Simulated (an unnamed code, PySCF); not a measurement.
Complex: AsH3 (SMILES [AsH3]) (first 4 atoms) with H4OSi (SMILES O[SiH3]); geometry from B3LYP-D3(BJ)/def2-TZVP.
(charge 0, multiplicity 1):
```xyz
10

As    -0.3709    -0.1267    -0.2445
H     -1.8275    -0.1872    -0.6745
H      0.1498    -0.5095    -1.6204
H     -0.2570     1.3649    -0.5151
O      0.7455    -1.3314     2.9145
Si     0.6226    -0.0728     3.9712
H      0.4865    -1.1633     1.9991
H      1.5076     1.0587     3.5926
H      1.0277    -0.5962     5.2915
H     -0.7656     0.4512     4.0475
```

Interaction energies are E(AB) − E(A) − E(B) at the monomers' geometry in the complex; basis-set methods are counterpoise corrected.

Frozen-core correlation. Filled d and f shells under p-block atoms count as core. CBS: X⁻³ extrapolation of the correlation energy, Hartree–Fock from the larger set.

Codes used: unnamed code (Gaussian orbitals); PySCF for the dispersion terms. Values without a source in brackets are computed.

PBE/def2-TZVPPD gives -2.83 kcal/mol for the interaction energy.

Question: Predict the shift from PBE, with its sign, for: PBE-D3(BJ)/def2-TZVPPD, r2SCAN/def2-TZVPPD, PBE0/def2-TZVPPD, wB97M-V/def2-TZVPPD, B2PLYP/def2-TZVPPD, MP2/CBS(def2-TZVPPD, def2-QZVPPD), MP2/CBS(def2-TZVPPD, def2-QZVPPD) + ΔCCSD(T)/def2-SVPD.

Answer: PBE-D3(BJ)/def2-TZVPPD -1.05; r2SCAN/def2-TZVPPD 0.07; PBE0/def2-TZVPPD 0.18; wB97M-V/def2-TZVPPD -0.11; B2PLYP/def2-TZVPPD 0.61; MP2/CBS(def2-TZVPPD, def2-QZVPPD) -0.32; MP2/CBS(def2-TZVPPD, def2-QZVPPD) + ΔCCSD(T)/def2-SVPD -0.13 kcal/mol. 3 of 7 lie above PBE; the widest gap is to PBE-D3(BJ)/def2-TZVPPD.

The unnamed code is a quantum-chemistry and plane-wave program.
